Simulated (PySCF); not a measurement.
Na, charge +1, singlet.

PySCF was given this input:
```python
from pyscf import gto, scf, dft, tdscf

mol = gto.Mole()
mol.atom = '''
    Na    0.000000    0.000000    0.000000
'''
mol.basis = '6-31g*'
mol.charge = 1
mol.spin = 0
mol.verbose = 4
mol.build()

mf = dft.RKS(mol)
mf.xc = 'blyp'
mf.kernel()
td = mf.TDDFT()
td.nstates = 5
td.kernel()
td.analyze()
```

Task: What is the computed HOMO-LUMO gap (BLYP/6-31G*, TDDFT (PySCF))?

Result: 29.16 eV

Task: What number of basis functions does BLYP/6-31G*, TDDFT give?

Result: 18

Task: Give the lowest excitation energy found at the level BLYP/6-31G*, TDDFT.

Result: 29.28 eV
